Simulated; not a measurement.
All-electron atom: Hs XV in [Hg] 5f(5/2: 6, 7/2: 7) 6p(1/2: 1, 3/2: 0) (not the ground configuration).

All-electron calculation, Dirac Kohn-Sham, BLYP, spin-unpolarised, spherical densities, finite nucleus; Fermi nuclear charge, rms radius 5.97 fm (estimated from 0.836 A^(1/3) + 0.57 fm). Program: a radial shooting solver on a logarithmic mesh with Libxc functionals.

Energy parts (hartree):
total: -42804.1317
kinetic: 58786.8930
electron-nucleus: -115541.1533
Hartree: 14595.3121
exchange-correlation: -645.1835

Orbitals (lengths in bohr, moments of r in powers of bohr; <r^-3> diverges for s and p1/2; r(90%) holds 90 % of the orbital's charge):
| orbital | occ. | eigenvalue (hartree) | <r^-3> | <r^4> | r(90%) |
|---|---|---|---|---|---|
| 1s1/2 | 2 | -6384.724 | - | 7.872e-08 | 0.0199 |
| 2s1/2 | 2 | -1281.620 | - | 9.690e-06 | 0.0695 |
| 2p1/2 | 2 | -1246.826 | - | 5.154e-06 | 0.0589 |
| 2p3/2 | 4 | -922.1606 | 64370 | 0.00001385 | 0.0759 |
| 3s1/2 | 2 | -346.2000 | - | 0.0003469 | 0.169 |
| 3p1/2 | 2 | -329.3653 | - | 0.0002823 | 0.161 |
| 3p3/2 | 4 | -251.5270 | 17190 | 0.0005757 | 0.192 |
| 3d3/2 | 4 | -225.0852 | 3106 | 0.0003492 | 0.170 |
| 3d5/2 | 6 | -211.1749 | 2134 | 0.0004205 | 0.178 |
| 4s1/2 | 2 | -103.0323 | - | 0.006572 | 0.351 |
| 4p1/2 | 2 | -94.90304 | - | 0.006384 | 0.349 |
| 4p3/2 | 4 | -73.04858 | 4950 | 0.01183 | 0.407 |
| 4d3/2 | 4 | -60.33597 | 869.0 | 0.01137 | 0.405 |
| 4d5/2 | 6 | -56.66946 | 576.5 | 0.01325 | 0.420 |
| 4f5/2 | 6 | -39.94516 | 154.8 | 0.01122 | 0.405 |
| 4f7/2 | 8 | -38.88293 | 141.2 | 0.01205 | 0.412 |
| 5s1/2 | 2 | -32.16451 | - | 0.09796 | 0.686 |
| 5p1/2 | 2 | -28.60952 | - | 0.1084 | 0.705 |
| 5p3/2 | 4 | -22.50285 | 1378 | 0.1991 | 0.820 |
| 5d3/2 | 4 | -17.29129 | 216.8 | 0.2683 | 0.887 |
| 5d5/2 | 6 | -16.39659 | 141.2 | 0.3132 | 0.922 |
| 5f5/2 | 6 | -10.28087 | 27.97 | 0.6359 | 1.11 |
| 5f7/2 | 7 | -10.09485 | 25.21 | 0.6830 | 1.13 |
| 6s1/2 | 2 | -12.13816 | - | 1.471 | 1.35 |
| 6p1/2 | 1 | -10.81952 | - | 1.831 | 1.43 |
| 6p3/2 | 0 | -9.30760 | 347.5 | 3.152 | 1.63 |

The highest occupied level is 5f7/2 at -274.69 eV. The density falls to 0.001 e/bohr^3 at r = 2.11 bohr.

Timing: the calculation behind this took 0.24 s on one thread (processor not recorded).
